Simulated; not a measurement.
A set of 12 reactions (substitution), with CCSD(T)/CBS values in kJ/mol:

```
                                                                                  reaction     ΔE
                                        `C[CH2][SbH][OH]` + `NCF` → `CCNCF` + `[OH][SbH2]`   54.1
                      `B[CH2][SnH2][Cl]` + `B[NH][AlH2]` → `BC[N](B)[AlH2]` + `[Cl][SnH3]`  108.6
                                      `FC[SiH](F)F` + `N[SiH3]` → `FCN[SiH3]` + `F[SiH2]F`   14.5
                                                 `CC(Cl)/C=C/O` + H–F → `O/C=C\F` + `CCCl`   59.9
`C[O][Hf]([F])([Cl])[S]C` + `N[SiH2][SiH3]` → `CN[SiH2][SiH3]` + `C[S][Hf]([OH])([F])[Cl]`   -2.0
                                        `C[CH](S)[Zn][F]` + `PS` → `CSP` + `[F][Zn][CH2]S`    1.9
                                             `B/C=C(\F)[SiH3]` + NH₃ → `B/C=C(/N)F` + SiH₄   -5.8
                                  `CC(O)S` + `C[NH][InH][OH]` → `C[N](C)[InH][OH]` + `OCS`   39.5
                                                       `C=C(O)O` + `SS` → `C=C(O)SS` + H₂O  -23.7
                                       `C[Si](C)(N)S` + `P[SeH]` → `C[Se]P` + `C[SiH](N)S`   51.4
                                             `C=CC(C)C` + `NC=[Se]` → `CNC=[Se]` + `C=CCC`   18.1
                                                         `OCCCF` + `OCF` → `FCOCF` + `CCO`   15.3
```

Gas-phase electronic energies from the program, PBE0-D4/def2-TZVP geometries. CCSD(T)/CBS adds triple-zeta CCSD(T) − MP2 to the extrapolated MP2 energy (def2 sets, frozen cores). This one scheme is used for every species. Double bonds are as drawn, so ΔE can hold a change between cis and trans. DFT in def2-TZVPP. B3LYP here is the variant with VWN-RPA as its local correlation; programs differ in this. Elements past krypton have def2 core potentials. For Hf, In, Sb, Se, Sn outer-core shells are correlated without core-valence functions, which leaves a few kJ/mol of doubt a bond. Scalar relativity is left out up to krypton. One conformer a species, not always the lowest.

Give the mean, mean absolute and largest difference (level minus CCSD(T)/CBS, kJ/mol) for: PBE-D4, PBE0-D4, B3LYP-D4, ωB97X-V, ωB97M-V, PBE, r2SCAN, B3LYP, HF/def2-TZVPP, SCS-MP2/def2-TZVPP, CCSD(T)/def2-TZVPP, HF/def2-QZVPP, MP2/def2-QZVPP, HF/CBS(def2). (An estimate is asked.)

The calculation gave: 
```
             level  mean  mean absolute  largest
            PBE-D4  -5.8            5.8    -20.2
           PBE0-D4  -4.4            5.8    -21.6
          B3LYP-D4  -5.1            6.4    -15.5
           ωB97X-V  -4.6            7.6    -17.7
           ωB97M-V  -2.6            6.1    -13.8
               PBE  -6.2            7.2    -22.1
            r2SCAN  -4.3            6.6    -23.6
             B3LYP  -5.7            9.3    -26.8
     HF/def2-TZVPP  -4.9           13.4     44.7
SCS-MP2/def2-TZVPP  -1.5            3.2     -5.8
CCSD(T)/def2-TZVPP  -1.3            3.4      6.6
     HF/def2-QZVPP  -5.0           13.3     44.4
    MP2/def2-QZVPP   0.9            3.8     12.5
      HF/CBS(def2)  -5.0           13.3     44.4
```

The largest T1 diagnostic in the set is 0.017, for `NC=[Se]` (customary mark 0.02).

CCSD(T)/CBS is a level of theory with its own doubt, and the functionals carry their triple-zeta basis error, so these figures describe this set and don't rank the functionals.

Wall-clock times of runs on species here (2 to 15 atoms): PBE-D4/def2-TZVPP single point (48 runs), 0.2 to 12 s each on 2 to 4 threads, plus one NVIDIA H100 GPU for 4 of the runs; B3LYP-D4/def2-TZVPP single point (48 runs), 0.25 to 13 s each on 2 to 4 threads, plus one NVIDIA H100 GPU for 4 of the runs; wB97X-V/def2-TZVPP single point (48 runs), 0.4 to 18 s each on 2 to 4 threads, plus one NVIDIA H100 GPU for 4 of the runs; CCSD(T)/def2-QZVPP single point (9 runs), 0.75 to 49 s each on 2 to 4 threads, plus one NVIDIA H100 GPU for one of the runs; PBE0-D4/def2-TZVP relaxation (48 runs), 0.76 s to 2.6 min each on 2 to 4 threads, plus one NVIDIA H100 GPU for 5 of the runs; PBE0-D4/def2-TZVP vibrational analysis (33 runs), 0.8 s to 5.1 min each on 2 to 4 threads, plus one NVIDIA H100 GPU for one of the runs. They ran on various AMD EPYC, Arm Neoverse and Intel Xeon processors (where recorded). Some hosts and some GPUs were shared with other jobs. The program was a development build.
